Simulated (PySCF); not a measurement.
N,N-Dimethylacetamide (C4H9NO), triplet, at a GFN2-xTB geometry (a higher spin typed on purpose: for a closed-shell molecule this is an excited state) (in this run its highest filled SCF level lies above zero, so its values depend strongly on the basis, on diffuse functions most of all), atoms displaced at random by about 0.03 Å a coordinate; DF-R2SCAN/STO-3G, gradient (PySCF). The response of the density-fitting basis is switched off, so the gradient isn't the exact derivative of the printed energy, and its small components aren't reliable.

PySCF was given this input:
```python
from pyscf import gto, scf, dft

mol = gto.Mole()
mol.atom = '''
    C    -1.63347393   -0.49395622   -0.66867216
    N    -0.70025361    0.22336650    0.16329014
    C    -0.93034320    0.35227386    1.51670863
    C     0.70026675   -0.20224654   -0.26641916
    C     1.84593242    0.45944017    0.50483251
    O     0.94368258   -0.44860759   -1.50294354
    H    -2.59980615    0.01398577   -0.54813869
    H    -1.29378770   -0.38975854   -1.72061311
    H    -1.66415023   -1.49029697   -0.40449774
    H    -0.26770655    1.11302183    1.99283275
    H    -0.86580326   -0.61190658    2.05161408
    H    -1.94694798    0.69228733    1.57139827
    H     2.78953325    0.19193541   -0.01953328
    H     1.65119644    1.53373950    0.45347419
    H     1.83342717    0.11722094    1.51358498
'''
mol.basis = 'sto-3g'
mol.spin = 2
mol.verbose = 3
mol.build()

mf = dft.UKS(mol)
mf.xc = 'r2scan'
mf = mf.density_fit(auxbasis='def2-universal-jkfit')
mf.kernel()
g = mf.nuc_grad_method()
g.auxbasis_response = False
grad = g.kernel()
```

It wrote (shortened):

```
converged SCF energy = -283.878559203913  <S^2> = 2.0036021  2S+1 = 3.0024004
--------------- DFUKS gradients ---------------
         x                y                z
0 C     0.0217286575    -0.0570610960     0.0253404081
1 N    -0.0782131755    -0.0307665346     0.1032904205
2 C     0.0052856975     0.0018453012    -0.0721339174
3 C     0.0206717738     0.0062630617    -0.1371006481
4 C     0.0041737565    -0.0078126689     0.0426454397
5 O    -0.0137422051     0.0165208435     0.1256609572
6 H     0.0097033712     0.0081312670     0.0021860633
7 H     0.0013387067     0.0022466989    -0.0048089323
8 H     0.0127335017     0.0714520068    -0.0122468251
9 H     0.0041358508     0.0092670898     0.0047191629
10 H    -0.0019231383     0.0028674223    -0.0131092818
11 H     0.0265804331    -0.0097771472    -0.0143274266
12 H     0.0055520686    -0.0063719766    -0.0110270245
13 H    -0.0126761485    -0.0123091339    -0.0073736192
14 H    -0.0061146595     0.0072696094    -0.0285848140
----------------------------------------------
```
